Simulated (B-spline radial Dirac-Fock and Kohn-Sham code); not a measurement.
## Electron momentum distribution of Fm: Compton profiles

System: neutral fermium in the configuration [Rn] 5f13 7s1 (not the ground configuration).

Calculated with a radial B-spline solver, using the impulse approximation on Dirac-Fock orbitals of the configuration average with a finite nucleus. pz is in atomic units of momentum; subshell profiles are per electron, for a selection of subshells; open shells are spread over both j values by their weights.

```tsv
pz	J total	J 4f7/2	J 5f5/2	J 6p3/2	J 7s1/2
0	12.45	0.0411	0.151	0.424	2.18
0.1	12.07	0.0411	0.151	0.424	1.82
0.2	11.28	0.0411	0.151	0.423	1.07
0.3	10.59	0.0411	0.151	0.419	0.465
0.4	10.16	0.0411	0.151	0.409	0.165
0.5	9.882	0.0411	0.151	0.392	0.0648
0.6	9.633	0.0411	0.151	0.367	0.0442
0.8	9.059	0.0411	0.150	0.299	0.0414
1	8.408	0.0411	0.148	0.221	0.0307
1.2	7.779	0.0411	0.144	0.150	0.0184
1.4	7.231	0.0411	0.139	0.0944	0.00980
1.6	6.775	0.0411	0.132	0.0570	0.00508
1.8	6.395	0.0411	0.125	0.0345	0.00289
2	6.065	0.0411	0.117	0.0226	0.00206
2.5	5.331	0.0411	0.0948	0.0152	0.00181
3	4.626	0.0410	0.0735	0.0148	0.00157
4	3.391	0.0408	0.0393	0.00874	0.000599
5	2.590	0.0401	0.0186	0.00321	0.000228
7	1.846	0.0363	0.00363	0.00152	0.000177
10	1.212	0.0255	0.00161	0.000691	3.83e-05
15	0.6157	0.00959	0.00106	0.000166	2.16e-05
20	0.3554	0.00299	0.000392	0.000112	5.82e-06
30	0.1459	0.000289	4.25e-05	1.44e-05	2.35e-06
40	0.07153	3.46e-05	5.38e-06	1.14e-05	1.09e-06
60	0.02394	1.02e-06	< 1e-6	4.81e-06	< 1e-6
100	0.005964	< 1e-6	< 1e-6	< 1e-6	< 1e-6
```

J(0) = 12.45. The 7s1/2 subshell gives the largest part, 18 %.

Mean momentum ⟨p⟩ by subshell (a.u.): 1s1/2 132, 2s1/2 46.8, 2p1/2 60.3, 2p3/2 45.6, 3s1/2 22.8, 3p1/2 27.1, 3p3/2 22.7, 3d3/2 27.3, 3d5/2 26.0, 4s1/2 12.3, 4p1/2 13.8, 4p3/2 12.1, 4d3/2 13.6, 4d5/2 13.1, 4f5/2 14.5, 4f7/2 14.3, 5s1/2 6.33, 5p1/2 6.83, 5p3/2 5.96, 5d3/2 6.12, 5d5/2 5.87, 5f5/2 4.67, 5f7/2 4.45, 6s1/2 2.57, 6p1/2 2.58, 6p3/2 2.01, 7s1/2 0.448.
